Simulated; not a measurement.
Input (FCI/6-31G):

Input:
```yaml
crystal:
  periodic: [false, false, false]
  atoms:
    - {symbol: Se, position_ang: [-0.00001182, 0.05762557, 0.00169855]}
    - {symbol: H, position_ang: [-1.06697200, -0.97993617, -0.02607717]}
    - {symbol: H, position_ang: [1.06737402, -0.97933327, -0.03167343]}
basis:
  gaussian:
    orbitals: 6-31G
total_charge: 1
magnetization: {spin_polarized: true, initial_magnetization: 1}
correlation: {method: fci, electrons: outside_noble_gas}
```

Output:

```
WARN dft: RAYON_NUM_THREADS=1 ignored (pool sized by the plan → 1); use --threads N
Functional definition: HF
integrals: 0.01 GiB planned
525 factors; integrals over basis functions are off by at most 3.5e-8 eV
mean field: 0.09 GiB planned
mean field evaluation 1: about -65314.9543 eV, gradient 8.0e0 eV
mean field evaluation 2: about -65314.9574 eV, gradient 8.0e0 eV
mean field evaluation 4: about -65315.3445 eV, gradient 8.7e-1 eV
mean field evaluation 8: about -65315.3534 eV, gradient 2.4e-3 eV
mean field -65315.35338429 eV, -2400.2949645361 hartree, gradient 1.8e-6 eV, S^2 0.759452; 0 other end points of the search recorded, 0 dependent functions left out
mean field evaluation 16: about -65315.3001 eV, gradient 1.4e-1 eV
14 core orbitals not correlated
reference -65315.30010911 eV, -2400.2930067094 hartree; 4, 3 occupied and 15, 16 virtual orbitals, 525 factors
configuration interaction: 0.57 GiB planned
state -65317.15874305 eV, -2400.3613102468 hartree
Total energy: -65317.15874305 eV, -2400.3613102468 hartree
```
